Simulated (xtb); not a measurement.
C₄H₁₂F₂In₂, singlet, geometry from GFN2-xTB (such geometries of metal compounds can be far from the true shape). Base run: GFN0-xTB run with xtb.

Here is a job for xtb.
```
$ xtb mol.xyz --gfn 0 --json

# file mol.xyz
20

In     1.79035788     0.02237024     0.00445759
In    -1.79104064    -0.02226918    -0.00484948
F     -0.02193029     1.43187492    -0.00111570
C      2.17217917     0.03597530     2.19858615
H      1.95626917    -0.96025016     2.57440356
H      1.48250899     0.76045410     2.62248866
H      3.20046094     0.31195109     2.41309756
C      2.17228352     0.01943389    -2.18983327
H      1.94302895    -0.97601828    -2.55982747
H      3.20421780     0.28028559    -2.40597769
H      1.49241008     0.75052734    -2.61828776
F      0.02157784    -1.43220082     0.00920110
C     -2.18397956    -0.02045152     2.18739551
H     -3.20134597    -0.33560686     2.40053689
H     -2.01096435     0.98841742     2.55161055
H     -1.46755351    -0.71068089     2.62405194
C     -2.15680620    -0.03527045    -2.20189864
H     -1.45667753    -0.75230007    -2.62148869
H     -1.94713002     0.96368677    -2.57416410
H     -3.18065827    -0.32060784    -2.42550740
```

The base run was repeated with changes; each row names its change, and settings that it needs were set with it.

```
change         ΔE vs base (mEh)  HOMO-LUMO gap (eV)
-------------  ----------------  ------------------
base                      0.000                2.77
etemp = 10000                 ?                2.77
acc = 0.1                 0.000                2.77
```

Q: Fill in the missing entries.

A: 
- etemp = 10000, ΔE vs base (mEh): -63.124
